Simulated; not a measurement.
The gradient vanishes at this geometry of trigermane (point group Cs).

```xyz
11

Ge     1.6265     1.1007    -0.6134
Ge    -0.1411    -0.5814    -0.7979
Ge    -1.5230    -0.6674     1.2097
H      3.0219     0.4419    -0.7322
H      1.4869     2.1649    -1.7285
H      1.5469     1.8209     0.7550
H      0.4930    -1.9754    -1.0436
H     -1.0366    -0.2622    -2.0234
H     -2.1929     0.7069     1.4531
H     -0.6499    -1.0088     2.4417
H     -2.6321    -1.7400     1.0793
```
Charge 0, spin multiplicity 1.

Task: Minimum or saddle, according to PBE/def2-TZVP, restricted as run?

Result: First-order saddle, 69i cm⁻¹. Vibrational wavenumbers (cm⁻¹): 69i, 61, 75, 231, 276, 292 (the lowest ones). The lowest imaginary mode moves mainly H5, H4, H6. Stepping along it and relaxing lowers the energy by 0.56 kcal/mol: the bonds are kept (that point against this one: another conformation, Ge–Ge–Ge–H torsions 59/60/179/180° against 0/59/60/120/180°), and the point group is then C2v (minimum).
